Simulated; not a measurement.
Am XV, 81 electrons, occupied as [Hg] 6p1 (the NIST ground configuration).

Calculated with a radial shooting solver on a logarithmic mesh with Libxc functionals: non-relativistic Kohn-Sham, TPSS, spin-polarised, spherical densities, point nucleus; open shells are filled with parallel spins first (spin-orbit coupling, left out, can overturn this in heavy ions); meta-GGA in the generalised Kohn-Sham scheme; relativity is left out, which matters for an element this heavy.

Energy parts (eV):
part                       energy
total                  -752287.38
kinetic                 752154.92
electron-nucleus      -1763922.10
Hartree                 271675.37
exchange-correlation    -12195.58

Orbitals (lengths in bohr, moments of r in powers of bohr):
[
 {"orbital": "1s up", "occ.": "1", "eigenvalue (eV)": "-107692.8", "<r^4>": "2.877e-07"},
 {"orbital": "1s down", "occ.": "1", "eigenvalue (eV)": "-107692.7", "<r^4>": "2.877e-07"},
 {"orbital": "2s up", "occ.": "1", "eigenvalue (eV)": "-19008.45", "<r^4>": "0.00004481"},
 {"orbital": "2s down", "occ.": "1", "eigenvalue (eV)": "-19008.42", "<r^4>": "0.00004481"},
 {"orbital": "2p up", "occ.": "3", "eigenvalue (eV)": "-18414.10", "<r^4>": "0.00002774"},
 {"orbital": "2p down", "occ.": "3", "eigenvalue (eV)": "-18414.05", "<r^4>": "0.00002774"},
 {"orbital": "3s up", "occ.": "1", "eigenvalue (eV)": "-5032.413", "<r^4>": "0.001425"},
 {"orbital": "3s down", "occ.": "1", "eigenvalue (eV)": "-5032.373", "<r^4>": "0.001425"},
 {"orbital": "3p up", "occ.": "3", "eigenvalue (eV)": "-4740.755", "<r^4>": "0.001233"},
 {"orbital": "3p down", "occ.": "3", "eigenvalue (eV)": "-4740.701", "<r^4>": "0.001233"},
 {"orbital": "3d up", "occ.": "5", "eigenvalue (eV)": "-4197.799", "<r^4>": "0.0007820"},
 {"orbital": "3d down", "occ.": "5", "eigenvalue (eV)": "-4197.744", "<r^4>": "0.0007820"},
 {"orbital": "4s up", "occ.": "1", "eigenvalue (eV)": "-1478.680", "<r^4>": "0.02674"},
 {"orbital": "4s down", "occ.": "1", "eigenvalue (eV)": "-1478.621", "<r^4>": "0.02674"},
 {"orbital": "4p up", "occ.": "3", "eigenvalue (eV)": "-1342.307", "<r^4>": "0.02732"},
 {"orbital": "4p down", "occ.": "3", "eigenvalue (eV)": "-1342.236", "<r^4>": "0.02731"},
 {"orbital": "4d up", "occ.": "5", "eigenvalue (eV)": "-1088.422", "<r^4>": "0.02786"},
 {"orbital": "4d down", "occ.": "5", "eigenvalue (eV)": "-1088.339", "<r^4>": "0.02786"},
 {"orbital": "4f up", "occ.": "7", "eigenvalue (eV)": "-736.5895", "<r^4>": "0.02685"},
 {"orbital": "4f down", "occ.": "7", "eigenvalue (eV)": "-736.4997", "<r^4>": "0.02684"},
 {"orbital": "5s up", "occ.": "1", "eigenvalue (eV)": "-510.6469", "<r^4>": "0.4182"},
 {"orbital": "5s down", "occ.": "1", "eigenvalue (eV)": "-510.4337", "<r^4>": "0.4174"},
 {"orbital": "5p up", "occ.": "3", "eigenvalue (eV)": "-455.5221", "<r^4>": "0.4856"},
 {"orbital": "5p down", "occ.": "3", "eigenvalue (eV)": "-455.2910", "<r^4>": "0.4839"},
 {"orbital": "5d up", "occ.": "5", "eigenvalue (eV)": "-357.4993", "<r^4>": "0.6838"},
 {"orbital": "5d down", "occ.": "5", "eigenvalue (eV)": "-357.1893", "<r^4>": "0.6784"},
 {"orbital": "5f up", "occ.": "0", "eigenvalue (eV)": "-237.8823", "<r^4>": "1.410"},
 {"orbital": "5f down", "occ.": "0", "eigenvalue (eV)": "-237.2802", "<r^4>": "1.385"},
 {"orbital": "6s up", "occ.": "1", "eigenvalue (eV)": "-235.9920", "<r^4>": "4.948"},
 {"orbital": "6s down", "occ.": "1", "eigenvalue (eV)": "-234.0688", "<r^4>": "4.951"},
 {"orbital": "6p up", "occ.": "1", "eigenvalue (eV)": "-214.4612", "<r^4>": "6.062"},
 {"orbital": "6p down", "occ.": "0", "eigenvalue (eV)": "-212.5432", "<r^4>": "6.096"},
 {"orbital": "7s up", "occ.": "0", "eigenvalue (eV)": "-137.4184", "<r^4>": "35.16"},
 {"orbital": "7s down", "occ.": "0", "eigenvalue (eV)": "-136.7309", "<r^4>": "35.14"}
]

The highest occupied level is 6p up at -214.46 eV. The configuration is held as typed, so some empty levels lie below it. Spin moment in Bohr magnetons: 1. For comparison, the ionisation energy in NIST's Atomic Spectra Database is 242 eV (theoretical). In exact Kohn-Sham theory the highest level is minus the ionisation energy; the functional's error, spin-orbit coupling or QED terms that a run lacks, the filling of open shells and the uncertainty of a tabulated value can all part the two.

The run behind this needed 0.28 s on one thread (processor not recorded).
